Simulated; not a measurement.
Calculated with an electronic-structure code (gas phase, PBE0-D4/def2-TZVP geometries, no zero-point term in ΔE). CCSD(T)/CBS adds triple-zeta CCSD(T) − MP2 to the extrapolated MP2 energy (def2 sets, frozen cores). Functionals use def2-TZVPP. B3LYP here is the variant with VWN-RPA as its local correlation; programs differ in this. Each species was taken in one conformer, which may not be the lowest.

`O=CO[SiH2][NH][AlH2]` + `OB1CC1` → `[AlH2][O]B1CC1` + `N[SiH2]OC=O`  (ligand exchange at the Al–N bond)

```csv
level,ΔE (kJ/mol),difference from CCSD(T)/CBS
PBE-D4,-26.2,4.6
r2SCAN-D4,-31.3,-0.5
PBE0-D4,-27.8,3.0
B3LYP-D4,-34.2,-3.4
r2SCAN,-32.1,-1.3
B3LYP,-39.7,-8.9
MP2/def2-TZVPP,-29.1,1.7
CCSD/def2-TZVPP,-31.3,-0.5
HF/def2-QZVPP,-47.0,-16.2
MP2/def2-QZVPP,-30.9,-0.1
CCSD(T)/CBS,-30.8,0
```

Largest T1 diagnostic among the species: 0.015.

The D4 term adds +5.4 kJ/mol with B3LYP and +2.9 kJ/mol with PBE0; it sums over pairs of atoms, weighted by their polarisabilities, and B3LYP, whose exchange is more repulsive, gets the larger term. In def2-TZVPP, CCSD(T) changes the Hartree–Fock value by +17.9 kJ/mol (the triples alone add +3.2 kJ/mol) and MP2 changes it by +17.0 kJ/mol.

CCSD(T)/CBS has its own doubt, a few kJ/mol and more with outer-core shells, so smaller differences from it don't rank the levels.

Wall-clock times of runs on species here (9 to 12 atoms): PBE-D4/def2-TZVPP single point (4 runs), 0.9 to 3.8 s each; PBE0-D4/def2-TZVP vibrational analysis (2 runs), 37 s to 4.6 min each. They ran on 2 to 4 threads of various AMD EPYC, Arm Neoverse and Intel Xeon processors. The hosts were shared with other jobs. The program was a development build.
